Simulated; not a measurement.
Molecule: CH$_{3}$Cd, charge 1, multiplicity 1. SMILES: [CH3][Cd+]
Structure (B3LYP-D3(BJ)/def2-TZVP minimum search):
```xyz
5

Cd    -0.2535    -0.1512    -0.2064
C      1.2957     0.7729     1.0550
H      1.7547    -0.0834     1.5369
H      0.7190     1.4180     1.7089
H      1.9194     1.2861     0.3312
```
Charge +1, spin multiplicity 1.

Property: vertical electron affinity to the doublet, in eV. Terms: 6-31G* and kin with 6d, 5d where marked; frozen cores in correlated levels (noble-gas shells and the d and f shells of earlier blocks); spin-orbit terms left out; STO-3G and 3-21G all-electron and non-relativistic; def2 sets with scalar-relativistic core potentials past Kr; dispersion terms only where a functional's name holds one; open shells spin-unrestricted; LANL2DZ with its own core potentials from Na on; each state is the SCF solution reached for its charge and spin. Ab initio and DFT rows: single points at B3LYP-D3(BJ) geometries. The Hartree-Fock reference of [CH3][Cd+] is unstable towards a lower, spin-broken solution; the HF and MP2 rows keep the restricted one for the cation. The spin state of an ion or metal species was assumed, not searched.

| level | program | vertical electron affinity to the doublet (eV) |
|---|---|---|
| HF/6-31G* with LANL2DZ past Ar | unnamed code | 6.57 |
| PBE/6-31G* with LANL2DZ past Ar | unnamed code | 6.57 |
| B3LYP/STO-3G | unnamed code | 3.90 |
| B3LYP/3-21G | unnamed code | 6.63 |
| B3LYP/6-31G* with LANL2DZ past Ar | unnamed code | 6.75 |
| MP2/6-31G* with LANL2DZ past Ar | unnamed code | 6.60 |
| PBE0/def2-TZVPD | unnamed code | 6.98 |
| wB97X-V/def2-TZVPD | unnamed code | 6.93 |

No value to compare with is used here. The 6 habitual levels span 3.90 (B3LYP/STO-3G) to 6.75 eV (B3LYP/6-31G* with LANL2DZ past Ar); wB97X-V/def2-TZVPD gives 6.93.

The levels are drawn from those run, B3LYP/6-31G* more often than the rest, none by its result.
